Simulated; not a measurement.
**Match the barriers**

Saddle point of CH$_{9}$NOSi, closed shell (CH₇NSi ([CH3][NH][SiH3]) + H₂O → SiH₄O ([OH][SiH3]) + CH₅N ([CH3][NH2]); bonds formed: Si1–O8, N2–H7; bonds broken: Si1–N2, H7–O8), PBE0-D4/def2-TZVP structure:

Si1  (-0.160, 0.229, 1.237)
N2  (0.125, -0.568, -0.428)
C3  (-0.805, -0.196, -1.490)
H4  (-0.558, 1.656, 1.181)
H5  (0.568, -0.338, 2.405)
H6  (-1.521, -0.415, 1.465)
H7  (1.194, 0.028, -0.295)
O8  (1.664, 0.855, 0.529)
H9  (0.191, -1.577, -0.344)
H10  (-0.752, 0.883, -1.645)
H11  (-1.834, -0.454, -1.227)
H12  (-0.542, -0.690, -2.427)
H13  (2.430, 0.587, 1.039)
(Å)

Program: an electronic-structure code. Basis: def2-TZVPP, with def2-QZVPP for the basis limit. Cores are frozen in the correlated methods. Extrapolation: Hartree–Fock as exp(−7.88 √X), correlation as X^−2.97. Four methods, as single points on the PBE0-D4 structures, gave these electronic barriers from the start structure: 0.490, 0.884, 1.184, 1.618 eV.

(1) The methods were, in alphabetical order, BHLYP-D4, HF, r2SCAN-D4, SPW92. Which gave which? (Judge from chemistry; the calculation decides.)

The T1 diagnostic stays at or below 0.011.

Answers

(1) The calculation gives: SPW92 0.490; r2SCAN-D4 0.884; BHLYP-D4 1.184; HF 1.618 eV. For comparison, CCSD(T) at an estimated basis limit (MP2 extrapolated from triple and quadruple zeta, plus CCSD(T) − MP2 in triple zeta) gives 1.067 eV.

The step is the kind of ligand exchange by which a precursor binds to a hydroxyl group, or is hydrolysed, in atomic layer deposition of oxides.

Labels in which every atom is bracketed show which atoms are joined, not bond orders.

For scale, one of the runs: CCSD(T)/def2-TZVPP, 261 basis functions, launched by `dft run in.yaml --threads 4 --pin off --events-out ev --progress --plain --max-ram 9574MiB`. Time: 3.1 min of wall clock on 4 CPU threads of an Intel Xeon; the host was shared. Peak host memory: 6.3 GiB.
